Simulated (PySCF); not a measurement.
How do the members of this family differ from one of them?

PySCF, CAM-B3LYP/def2-SVPD, density fitting, gas phase; each molecule at its own PBE0-D3(BJ)/def2-SVP geometry, one conformer. Singlet excitations by full TDDFT with frozen cores, triplets by Tamm–Dancoff TDDFT and ionisation energies by ΔSCF, from the lowest of the holes tried. 

Torsions of the conformers computed, which needn't be the lowest (atom-mapped SMILES):
- `[F:1][C:2]([F:3])([F:4])[C:5]([F:6])([F:7])[CH:8]1[CH2:9][CH2:10]1`: F1–C2–C5–F6 179°, C2–C5–C8–C9 85°
- `[CH2:1]=[N:2][CH:3]1[CH2:4][CH2:5]1`: C1–N2–C3–C4 -146°
- `[CH3:1][N:2]([CH3:3])[C:4](=[O:5])[CH:6]1[CH2:7][CH2:8]1`: C1–N2–C4–O5 -5°, N2–C4–C6–C7 -155°
- `[SiH3:1][S:2][CH:3]1[CH2:4][CH2:5]1`: Si1–S2–C3–C4 142°
- `[SiH3:1][NH:2][CH:3]1[CH2:4][CH2:5]1`: Si1–N2–C3–C4 -137°
- `[CH3:1][S:2][CH:3]1[CH2:4][CH2:5]1`: C1–S2–C3–C4 145°
- `[CH3:1][CH2:2][O:3][CH:4]1[CH2:5][CH2:6]1`: C1–C2–O3–C4 179°, C2–O3–C4–C5 -83°
- `[CH3:1][O:2][CH:3]1[CH2:4][CH2:5]1`: C1–O2–C3–C4 -152°
- `[NH2:1][CH2:2][CH:3]1[CH2:4][CH2:5]1`: N1–C2–C3–C4 157°, H–N1–C2–C3 -62°, H–N1–C2–C3 180°

The conformers of `C1CCN(C2CC2)C1` aren't listed.

Reference: `BC1CC1`, with HOMO energy -9.83 eV, LUMO energy -0.06 eV, lowest singlet excitation 5.83 eV, lowest triplet excitation 5.20 eV, mean polarisability 50.0 au and vertical ionisation energy 10.77 eV.

Changes against it:

```
       molecule  Δ HOMO energy (eV)  Δ LUMO energy (eV)  Δ lowest singlet excitation (eV)  Δ lowest triplet excitation (eV)  Δ mean polarisability (au)  Δ vertical ionisation energy (eV)
CN(C)C(=O)C1CC1               +1.54               +1.21                             +0.02                             -0.05                       +32.8                              -1.84
   [SiH3]SC1CC1               +1.59               +1.07                             -0.08                             +0.15                       +33.2                              -1.74
   [SiH3]NC1CC1               +1.58               +1.33                             +0.39                             +0.73                       +20.0                              -1.78
        CSC1CC1               +2.17               +1.33                             -0.30                             -0.09                       +18.3                              -2.21
       CCOC1CC1               +1.19               +1.56                             +1.36                             +1.83                       +14.9                              -1.33
        COC1CC1               +1.13               +1.56                             +1.36                             +1.83                        +2.5                              -1.19
        NCC1CC1               +1.48               +1.56                             +0.56                             +0.87                        +6.4                              -1.35
```

Rows whose labels were lost:

```tsv
row	Δ HOMO energy (eV)	Δ LUMO energy (eV)	Δ lowest singlet excitation (eV)	Δ lowest triplet excitation (eV)	Δ mean polarisability (au)	Δ vertical ionisation energy (eV)
P	+2.23	+1.46	+0.42	+0.96	+36.5	-2.57
Q	+1.00	+0.90	-0.74	-0.94	+7.0	-0.98
R	-0.89	+1.30	+2.90	+3.32	+11.0	+0.81
```

Q: Which row belongs to which of `FC(F)(F)C(F)(F)C1CC1`, `C1CCN(C2CC2)C1` and `C=NC1CC1`?

A: P = `C1CCN(C2CC2)C1`, Q = `C=NC1CC1` and R = `FC(F)(F)C(F)(F)C1CC1`. P and Q are told apart most clearly by the mean polarisability (+36.5 against +7.0 au); P and R are told apart most clearly by the vertical ionisation energy (-2.57 against +0.81 eV); Q and R are told apart most clearly by the lowest triplet excitation (-0.94 against +3.32 eV).

Q: Which row has the smallest HOMO–LUMO gap and which the largest, and does the HOMO or the LUMO shift more there?

A: Smallest, counted from the reference: `CSC1CC1`, -0.84 eV (HOMO +2.17, LUMO +1.33), the larger shift being that of the HOMO. Largest: R, +2.19 eV (HOMO -0.89, LUMO +1.30), the larger shift being that of the LUMO.

Q: Fit a straight line for the change of the lowest singlet excitation against that of the lowest triplet excitation over the labelled rows, and test it on P, Q and R.

A: Over the 7 labelled rows the slope is 0.807 eV/eV, the intercept -0.13 eV, r = 0.99 and the standard error 0.11 eV. P: predicted +0.64, computed +0.42 eV; Q: predicted -0.89, computed -0.74 eV; R: predicted +2.54, computed +2.90 eV. The mean miss is 0.24 eV, against 1.2 eV for guessing the labelled rows' mean: the line carries over to these rows.

Timing: 11 timed runs behind this (TDDFT CAM-B3LYP/def2-SVPD; inputs of 11 to 21 atoms) needed 37 s to 5.1 min of wall time each (median 73 s), on one thread of various AMD EPYC and Arm Neoverse processors (where recorded). Some hosts were shared, so the times are rough.
